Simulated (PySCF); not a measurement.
## What settings do to a single point of Bi(SiH3)3

The sound run of Bi(SiH3)3 (singlet) uses PySCF 2.14.0, RKS B3LYP, Bi def2-SVP with ECP60, Si def2-SVP, H def2-SVP; non-relativistic Hamiltonian with scalar-relativistic core potentials where named; density fitting; no spin-orbit coupling, grid (50, 194), threshold 1e-8 Eh and 55 cycles, at the relaxed geometry:

```xyz
13

Bi   -0.1258   -1.5434   -0.0819
Si   -1.1479   -0.0474    1.9229
H    -0.9166    1.4147    1.7315
H    -2.6183   -0.2937    2.0067
H    -0.5240   -0.4686    3.2125
Si   -1.1710    0.1194   -1.9379
H    -0.6406   -0.2599   -3.2820
H    -2.6560   -0.0395   -1.9559
H    -0.8444    1.5520   -1.6764
Si    2.1918   -0.1543   -0.0616
H     3.0012   -0.5637    1.1245
H     2.9616   -0.4856   -1.2980
H     1.9729    1.3215   -0.0126
```

There Bi1 has a Mulliken charge of -0.07 e and the dipole about the centre of mass is 0.66 D. Each run below changes one thing and starts from free metal ions and neutral atoms unless it says otherwise; with 55 cycles, smearing, a level shift and second-order steps follow where DIIS fails, and their cycles count. Energy shifts count from the sound run.

```
                             change        outcome  cycles  energy shift (eV)  largest force component (eV/Å)  charge on Bi1 (e)  dipole about the centre of mass (D)
                      cycle limit 5  not converged       5                  –                               –                  –                                    –
spin (2S) set to 1, limit 62 cycles        refused       –                  –                               –                  –                                    –
             all coordinates × 1.05      converged       9               0.57                            1.25              -0.01                                 1.03
                   threshold 0.0001      converged       6             0.0000                            0.01              -0.07                                 0.66
```

Question: How does the run with this change end: start from a density of up to 30 smeared cycles (not counted)?

Answer: outcome converged, cycles 6, energy shift (eV) 0.0000, largest force component (eV/Å) 0.01, charge on Bi1 (e) -0.07, dipole about the centre of mass (D) 0.66.

Forces carry noise of the integration grid, about 0.01 to 0.03 eV/Å.

No frequency check is given that shows the relaxed geometry to be a minimum.

Cost: 5 of the runs behind this (PySCF; inputs of 13 atoms; 1 unconverged or failed) lasted 2.3 s to 3.1 min of wall time each (median 6.5 s), on 2 threads of Arm Neoverse V2. The hosts were shared with other jobs.
